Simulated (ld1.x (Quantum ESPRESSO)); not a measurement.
**Pseudopotential generation for copper (Cu): PAW, PBE, fully relativistic.**

The input file (ld1.x (Quantum ESPRESSO) 7.5):

```
&input
   title='Cu', zed=29., rel=2, dft='PBE', iswitch=3,
   config='[Ar] 3d10 4s1 4p0', rel_dist='average',
   nld=5, rlderiv=2.50, eminld=-7.0, emaxld=5.0, deld=0.02
 /
 &inputp
   pseudotype=3, lpaw=.true., tm=.true., lloc=-1, rcloc=1.90,
   nlcc=.true., new_core_ps=.true.,
   which_augfun='PSQ', rmatch_augfun_nc=.true.,
   file_pseudopw='Cu.UPF', file_wfcaegen='ae.wfc', file_wfcncgen='nc.wfc', file_beta='beta', file_chi='chi', file_wfcusgen='us.wfc'
 /
6
4S  1  0   1.00   0.00  1.90  2.30  0.0
4S  1  0   0.00   0.05  1.90  2.30  0.0
3P  2  1   6.00   0.00  1.25  1.35  0.0
4P  3  1   0.00   0.00  1.25  1.35  0.0
3D  3  2  10.00   0.00  0.60  0.80  0.0
3D  3  2   0.00   1.45  0.60  0.80  0.0
 &test
   configts(1)='3p6 3d10 4s1 4p0'
 /
```

Command:

```bash
ld1.x < Cu.in > Cu.out
```

The program printed (shortened: banner, matrices, multipoles, cross overlaps and the repeated all-electron block are left out):

```
Program LD1 v.7.5
     --------------------------- All-electron run ----------------------------

     Cu
     dirac relativistic calculation

     atomic number is 29.00
     dft =PBE   lsd =0 sic =0 latt =0  beta=0.20 tr2=1.0E-14
     Exchange-correlation= PBE
                           (   1   4   3   4   0   0   0)
     mesh =1199 r(mesh) = 100.25372 a.u. xmin = -7.00 dx = 0.01250
     1 Ry =  13.60569312 eV, c = 137.03599908

     n l j   nl                  e(Ry)          e(Ha)          e(eV)
     Spin orbit split results
     1 0 0.5 1S 1( 2.00)      -650.3833      -325.1917     -8848.9156
     2 0 0.5 2S 1( 2.00)       -78.0636       -39.0318     -1062.1091
     2 1 0.5 2P 1( 2.00)       -68.3826       -34.1913      -930.3927
     2 1 1.5 2P 1( 4.00)       -66.8762       -33.4381      -909.8964
     3 0 0.5 3S 1( 2.00)        -8.4283        -4.2141      -114.6725
     3 1 0.5 3P 1( 2.00)        -5.4286        -2.7143       -73.8603
     3 1 1.5 3P 1( 4.00)        -5.2390        -2.6195       -71.2798
     3 2 1.5 3D 1( 4.00)        -0.3824        -0.1912        -5.2022
     3 2 2.5 3D 1( 6.00)        -0.3625        -0.1813        -4.9322
     4 0 0.5 4S 1( 1.00)        -0.3388        -0.1694        -4.6097
     4 1 0.5 4P 1( 0.00)        -0.0530        -0.0265        -0.7210
     4 1 1.5 4P 1( 0.00)        -0.0504        -0.0252        -0.6863
     Averaged results
     1 0     1S 1( 2.00)      -650.3833      -325.1917     -8848.9156
     2 0     2S 1( 2.00)       -78.0636       -39.0318     -1062.1091
     2 1     2P 1( 6.00)       -67.3783       -33.6892      -916.7285
     3 0     3S 1( 2.00)        -8.4283        -4.2141      -114.6725
     3 1     3P 1( 6.00)        -5.3022        -2.6511       -72.1400
     3 2     3D 1(10.00)        -0.3704        -0.1852        -5.0402
     4 0     4S 1( 1.00)        -0.3388        -0.1694        -4.6097
     4 1     4P 1( 0.00)        -0.0513        -0.0256        -0.6979

     final scf error:  5.6E-15 reached in  41 iterations

     Etot =   -3309.806908 Ry,   -1654.903454 Ha,  -45032.217090 eV

     Ekin =    3367.178104 Ry,    1683.589052 Ha,   45812.791976 eV
     Encl =   -7978.191599 Ry,   -3989.095799 Ha, -108548.826567 eV
     Eh   =    1436.386925 Ry,     718.193463 Ha,   19543.039713 eV
     Exc  =    -135.180339 Ry,     -67.590170 Ha,   -1839.222211 eV

     normalization and overlap integrals

     s(1S/1S) =  1.000000  <r> =   0.0521  <r2> =    0.0037  r(max) =   0.0341
     s(2S/2S) =  1.000000  <r> =   0.2350  <r2> =    0.0652  r(max) =   0.1960
     s(2P/2P) =  1.000000  <r> =   0.2041  <r2> =    0.0512  r(max) =   0.1565
     s(2P/2P) =  1.000000  <r> =   0.2074  <r2> =    0.0528  r(max) =   0.1585
     s(3S/3S) =  1.000000  <r> =   0.7118  <r2> =    0.5863  r(max) =   0.6112
     s(3P/3P) =  1.000000  <r> =   0.7421  <r2> =    0.6523  r(max) =   0.6112
     s(3P/3P) =  1.000000  <r> =   0.7530  <r2> =    0.6715  r(max) =   0.6189
     s(3D/3D) =  1.000000  <r> =   1.0397  <r2> =    1.5488  r(max) =   0.6036
     s(3D/3D) =  1.000000  <r> =   1.0528  <r2> =    1.5951  r(max) =   0.6036
     s(4S/4S) =  1.000000  <r> =   2.9363  <r2> =   10.2164  r(max) =   2.2710
     s(4P/4P) =  1.000000  <r> =   5.1181  <r2> =   32.6442  r(max) =   3.6064
     s(4P/4P) =  1.000000  <r> =   5.2119  <r2> =   33.8482  r(max) =   3.6977

     ------------------------ End of All-electron run ------------------------

     --------------------- Generating PAW atomic setup --------------------

      Generating local potential from pseudized AE potential:
      Matching radius rcloc =   1.9000

      Local pseudo, rcloc= 1.883 Estimated cut-off energy=     6.96 Ry

      Computing core charge for nlcc:

       r > 0.33 : true rho core
      Core charge pseudized with two Bessel functions
      Integrated core pseudo-charge :   9.46

     Fully relativistic calculation: |psi|^2

     Wfc 4S LC norm =  0.99997028 SC norm =  0.00002735 missing  0.00000237
     Speed at rcutus      0.450 a.u.,  v/c =  0.003286,  (v/c)^2 =  0.00001080

     Wfc 3P LC norm =  0.99959276 SC norm =  0.00040724 missing  0.00000000
     Speed at rcutus      0.662 a.u.,  v/c =  0.004834,  (v/c)^2 = -0.00002337

     Wfc 3P LC norm =  0.99960202 SC norm =  0.00039797 missing  0.00000001
     Speed at rcutus      0.658 a.u.,  v/c =  0.004800,  (v/c)^2 = -0.00002304

     Wfc 4P LC norm =  0.99999065 SC norm =  0.00000895 missing  0.00000040
     Speed at rcutus      0.261 a.u.,  v/c =  0.001905,  (v/c)^2 =  0.00000363

     Wfc 4P LC norm =  0.99999101 SC norm =  0.00000623 missing  0.00000276
     Speed at rcutus      0.245 a.u.,  v/c =  0.001789,  (v/c)^2 =  0.00000320

     Wfc 3D LC norm =  0.99975171 SC norm =  0.00024829 missing  0.00000001
     Speed at rcutus      2.953 a.u.,  v/c =  0.021551,  (v/c)^2 =  0.00046446

     Wfc 3D LC norm =  0.99975514 SC norm =  0.00024404 missing  0.00000083
     Speed at rcutus      2.947 a.u.,  v/c =  0.021509,  (v/c)^2 =  0.00046262
      Wfc-us  4S rcutus= 2.300  Estimated cut-off energy=     8.43 Ry
      Wfc-us  4S rcutus= 2.300  Estimated cut-off energy=     9.09 Ry
      Wfc-us  3P rcutus= 1.360  Estimated cut-off energy=    46.18 Ry
      Wfc-us  3P rcutus= 1.360  Estimated cut-off energy=    46.07 Ry
      Wfc-us  4P rcutus= 1.360  Estimated cut-off energy=    87.25 Ry
      Wfc-us  4P rcutus= 1.360  Estimated cut-off energy=    86.94 Ry
      Wfc-us  3D rcutus= 0.805  Estimated cut-off energy=   174.25 Ry
      Wfc-us  3D rcutus= 0.805  Estimated cut-off energy=   174.18 Ry
      Wfc-us  3D rcutus= 0.805  Estimated cut-off energy=   180.70 Ry
      Wfc-us  3D rcutus= 0.805  Estimated cut-off energy=   180.50 Ry

     Required augmentation: PSQ   radius:    2.300000

     Q pseudized with Bessel functions
     Expected ecutrho=    1140.0176 due to l1=  2   l2=  2

     Estimated PAW energy = -398.049267 Ryd

     ------------------- End of pseudopotential generation -------------------

     Computing logarithmic derivative in   2.49421
     Computing logarithmic derivative in   2.49421
     Computing the partial wave expansion
     R is outside the sphere for l=    0 j= 0.50
     R is outside the sphere for l=    0 j= 0.50
     R is outside the sphere for l=    1 j= 0.50
     R is outside the sphere for l=    1 j= 0.50
     R is outside the sphere for l=    1 j= 1.50
     R is outside the sphere for l=    1 j= 1.50
     R is outside the sphere for l=    2 j= 1.50
     R is outside the sphere for l=    2 j= 1.50
     R is outside the sphere for l=    2 j= 2.50
     R is outside the sphere for l=    2 j= 2.50

     ---------------------- Testing the pseudopotential ----------------------

     Cu
     dirac relativistic calculation

     atomic number is 29.00   valence charge is 17.00
     dft = SLA  PW   PBX  PBC   lsd =0 sic =0 latt =0  beta=0.20 tr2=1.0E-14
     mesh =1199 r(mesh) = 100.25372 xmin = -7.00 dx = 0.01250

     n l  j  nl             e AE (Ry)       e PS (Ry)    De AE-PS (Ry)
     2 1 0.5 3P   1( 2.00)       -5.42864       -5.42864        0.00000
     2 1 1.5 3P   1( 4.00)       -5.23897       -5.23897        0.00000
     3 2 1.5 3D   1( 4.00)       -0.38235       -0.38235        0.00000
     3 2 2.5 3D   1( 6.00)       -0.36251       -0.36251        0.00000
     1 0 0.5 4S   1( 1.00)       -0.33881       -0.33881        0.00000
     3 1 0.5 4P   1( 0.00)       -0.05300       -0.05299       -0.00000
     3 1 1.5 4P   1( 0.00)       -0.05044       -0.05044        0.00000

     eps = 8.2E-16  iter =  4

     Etot =   -3309.806908 Ry,   -1654.903454 Ha,  -45032.217090 eV
     Etotps =  -398.049271 Ry,    -199.024635 Ha,   -5415.736226 eV

     Ekin =     369.956388 Ry,     184.978194 Ha,    5033.513091 eV
     Encl =    -907.076097 Ry,    -453.538049 Ha,  -12341.399018 eV
     Ehrt =     274.250787 Ry,     137.125393 Ha,    3731.372043 eV
     Ecxc =    -135.180349 Ry,     -67.590174 Ha,   -1839.222342 eV
     (Ecc =     -48.449998 Ry,     -24.224999 Ha,    -659.195804 eV)

     ---------------------- End of pseudopotential test ----------------------
```

Generation and configuration tests took about 2.4 s on one core of a shared server CPU.

Transferability test of the new file with ld1.x, input:

```
&input
   title='Cu', zed=29., rel=2, dft='PBE', iswitch=2,
   config='[Ar] 3d10 4s1 4p0', rel_dist='average'
 /
 &test
   file_pseudo='Cu.UPF', nconf=8,
   configts(1)='3p6 3d10 4s1 4p0',
   configts(2)='3p6 3d10 4s0 4p0',
   configts(3)='3p6 3d9 4s0 4p0',
   configts(4)='3p6 3d8 4s0 4p0',
   configts(5)='3p6 3d9 4s1 4p0',
   configts(6)='3p6 3d10 4s0 4p1',
   configts(7)='3p6 3d9 4s1 4p1',
   configts(8)='3p6 3d7 4s0 4p0'
 /
```

```bash
ld1.x < Cu.test.in > Cu.test.out
```

Pseudopotential blocks of its output, shortened (energy terms left out):

```
     ---------------------- Testing the pseudopotential ----------------------

     n l  j  nl             e AE (Ry)       e PS (Ry)    De AE-PS (Ry)
     2 1 0.5 3P   1( 2.00)       -5.42864       -5.42864        0.00000
     2 1 1.5 3P   1( 4.00)       -5.23897       -5.23897        0.00000
     3 2 1.5 3D   1( 4.00)       -0.38235       -0.38235        0.00000
     3 2 2.5 3D   1( 6.00)       -0.36251       -0.36251        0.00000
     1 0 0.5 4S   1( 1.00)       -0.33881       -0.33881        0.00000
     3 1 0.5 4P   1( 0.00)       -0.05300       -0.05299       -0.00000
     3 1 1.5 4P   1( 0.00)       -0.05044       -0.05044        0.00000

     eps = 8.4E-16  iter =  4

     Etot =   -3309.806908 Ry,   -1654.903454 Ha,  -45032.217090 eV
     Etotps =  -398.049271 Ry,    -199.024635 Ha,   -5415.736226 eV

     ---------------------- End of pseudopotential test ----------------------

          ---------------------- Testing the pseudopotential ----------------------

     n l  j  nl             e AE (Ry)       e PS (Ry)    De AE-PS (Ry)
     2 1 0.5 3P   1( 2.00)       -6.06391       -6.06358       -0.00032
     2 1 1.5 3P   1( 4.00)       -5.87488       -5.87460       -0.00029
     3 2 1.5 3D   1( 4.00)       -1.01595       -1.01575       -0.00020
     3 2 2.5 3D   1( 6.00)       -0.99589       -0.99570       -0.00019
     1 0 0.5 4S   1( 0.00)       -0.87403       -0.87427        0.00024
     3 1 0.5 4P   1( 0.00)       -0.48588       -0.48598        0.00010
     3 1 1.5 4P   1( 0.00)       -0.47925       -0.47935        0.00010

     eps = 9.9E-15  iter =  9

     Etot =   -3309.207997 Ry,   -1654.603998 Ha,  -45024.068481 eV
     Etotps =  -397.450262 Ry,    -198.725131 Ha,   -5407.586292 eV
     dEtot_ae =       0.598912 Ry
     dEtot_ps =       0.599009 Ry,   Delta E=      -0.000097 Ry

     ---------------------- End of pseudopotential test ----------------------
```

The test run then stopped with an error in new_paw_hamiltonian: “negative rho”.
